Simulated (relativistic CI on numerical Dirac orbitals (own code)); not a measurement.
Inner-shell lines of Ag XXVI

Calculated at this level of theory: Dirac-Coulomb-Breit CI, KLI orbitals optimised for each configuration, model QED (radiative potential, 1s self-energy scaled to tabulated hydrogen-like ionisation energies), unscaled Slater integrals (own radial code, finite nucleus).

Configurations in the expansion (outside the closed core 1s2 2s2 3s2 3p6): 2p⁶3d⁴, 2p⁵3d⁵, 2p⁵3d⁴4s. Levels of other configurations are missing.

The table holds the strongest lines. The upper levels have an inner-shell vacancy. Auger decay, open to those above the ionisation limit, is not computed, and radiative decays to configurations outside the model are missing too. Absolute energies can be off by a few tenths of a per cent, so close lines can change order. LS names give the leading component, which can be well under half, for lower levels too. Brackets number the levels in order of energy.

| E (eV) | Upper | Lower | A (s⁻¹) | gA (s⁻¹) |
| --- | --- | --- | --- | --- |
| 3083.6 | 2p⁵3d⁵ ¹K°7 [79] | 2p⁶3d⁴ ³H6 [12] | 5.87e+13 | 8.80e+14 |
| 3095.2 | 2p⁵3d⁵ ³H°6 [136] | 2p⁶3d⁴ ¹I6 [20] | 1.16e+14 | 1.50e+15 |
| 3095.3 | 2p⁵3d⁵ ³H°6 [115] | 2p⁶3d⁴ ³H6 [12] | 1.70e+14 | 2.21e+15 |
| 3096.7 | 2p⁵3d⁵ ³F°4 [159] | 2p⁶3d⁴ ³F4 [27] | 9.34e+13 | 8.41e+14 |
| 3097.6 | 2p⁵3d⁵ ⁵F°4 [90] | 2p⁶3d⁴ ⁵D4 [5] | 1.12e+14 | 1.01e+15 |
| 3097.9 | 2p⁵3d⁵ ³H°5 [118] | 2p⁶3d⁴ ³H5 [9] | 1.69e+14 | 1.86e+15 |
| 3100.4 | 2p⁵3d⁵ ⁵D°2 [95] | 2p⁶3d⁴ ⁵D3 [4] | 2.00e+14 | 1.00e+15 |
| 3101.2 | 2p⁵3d⁵ ³F°4 [147] | 2p⁶3d⁴ ³G5 [18] | 1.39e+14 | 1.25e+15 |
| 3101.8 | 2p⁵3d⁵ ¹D°2 [163] | 2p⁶3d⁴ ¹F3 [25] | 1.68e+14 | 8.39e+14 |
| 3102.0 | 2p⁵3d⁵ ¹F°3 [170] | 2p⁶3d⁴ ¹G4 [31] | 1.28e+14 | 8.97e+14 |
| 3102.2 | 2p⁵3d⁵ ³H°4 [121] | 2p⁶3d⁴ ³H4 [7] | 1.52e+14 | 1.37e+15 |
| 3102.3 | 2p⁵3d⁵ ³G°5 [131] | 2p⁶3d⁴ ³H6 [12] | 1.63e+14 | 1.79e+15 |
| 3103.0 | 2p⁵3d⁵ ³F°3 [143] | 2p⁶3d⁴ ³F4 [15] | 1.34e+14 | 9.38e+14 |
| 3103.6 | 2p⁵3d⁵ ³F°4 [132] | 2p⁶3d⁴ ³H5 [9] | 1.02e+14 | 9.17e+14 |
| 3106.5 | 2p⁵3d⁵ ¹H°5 [156] | 2p⁶3d⁴ ¹I6 [20] | 2.53e+14 | 2.78e+15 |
| 3261.0 | 2p⁵3d⁵ ³H°6 [217] | 2p⁶3d⁴ ¹I6 [20] | 1.57e+14 | 2.04e+15 |
| 3261.3 | 2p⁵3d⁵ ³F°4 [240] | 2p⁶3d⁴ ¹G4 [31] | 1.33e+14 | 1.20e+15 |
| 3262.4 | 2p⁵3d⁵ ³G°5 [202] | 2p⁶3d⁴ ³H6 [12] | 1.33e+14 | 1.47e+15 |
| 3262.6 | 2p⁵3d⁵ ³G°5 [220] | 2p⁶3d⁴ ¹I6 [20] | 7.77e+13 | 8.54e+14 |
| 3263.7 | 2p⁵3d⁵ ³F°4 [221] | 2p⁶3d⁴ ³G5 [18] | 1.03e+14 | 9.30e+14 |

Run time: the calculation behind this took 1.3 s (wall time) on one thread (processor not recorded).
